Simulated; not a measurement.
Coulomb parameter of the 5d shell of the mercury ion Hg3+ in the model configuration [Xe] 4f14 5d8 6s1, as a second difference U = [E(n + 0.5) + E(n - 0.5) - 2 E(n)] / (0.5)^2 with all orbitals relaxed. "Bare": the charge of the atom changes with n. "Screened": the 6s shell takes up the change at fixed total charge, which measures U(5d,5d) + U(6s,6s) - 2 U(5d,6s). Calculated with a radial shooting solver on a logarithmic mesh with Libxc functionals: scalar-relativistic Kohn-Sham, BLYP, spin-unpolarised, spherical densities, point nucleus. Estimate both.

Answer. U(bare) = 14.449 eV, U(screened by 6s) = 1.574 eV, against the Slater integral F0(5d,5d) = 18.036 eV with frozen orbitals.

Timing: 5 timed runs behind this needed 0.17 s of wall time each, on one thread (processor not recorded).
